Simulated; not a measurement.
Values are calculated unless marked as measured or tabulated.
All-electron atom: Sg8+ in [Rn] 5f12.

Level of theory: non-relativistic Kohn-Sham, PBEsol, spin-unpolarised, spherical densities, point nucleus; relativity is left out, which matters for an element this heavy (a radial shooting solver on a logarithmic mesh with Libxc functionals).

Energy parts (eV):
part                       energy
total                  -977070.67
kinetic                 976892.96
electron-nucleus      -2306446.99
Hartree                 367146.12
exchange-correlation    -14662.76

Orbitals (lengths in bohr, moments of r in powers of bohr):
orbital  occ.  eigenvalue (eV)      <r>   <1/r>      <r^2>       <r^4>
1s          2        -134905.8  0.01425   105.4  0.0002713   1.852e-07
2s          2        -24180.96  0.05934   25.15   0.004122  0.00002831
2p          6        -23511.46  0.04995   25.21   0.003015  0.00001740
3s          2        -6473.899   0.1461   10.03    0.02431   0.0008709
3p          6        -6135.540   0.1381   10.01    0.02202   0.0007444
3d         10        -5502.508   0.1190   9.974    0.01643   0.0004609
4s          2        -1846.678   0.3042   4.674     0.1039     0.01518
4p          6        -1682.542   0.3015   4.607     0.1028     0.01514
4d         10        -1374.255   0.2933   4.478    0.09855     0.01460
4f         14        -941.0250   0.2726   4.289    0.08560     0.01232
5s          2        -511.7309   0.6021   2.277     0.4044      0.2264
5p          6        -441.9726   0.6188   2.193     0.4289      0.2585
5d         10        -316.1915   0.6603   2.012     0.4931      0.3557
5f         12        -159.1496   0.7801   1.654     0.7053      0.8176
6s          2        -160.1693    1.244   1.047      1.713       4.022
6p          6        -136.8407    1.331  0.9713      1.965       5.346

The highest occupied level is 6p at -136.84 eV. The electron density at the nucleus is 8.634e+05 e/bohr^3.

Run time: the run behind this took 0.17 s (wall time) on one thread (processor not recorded).
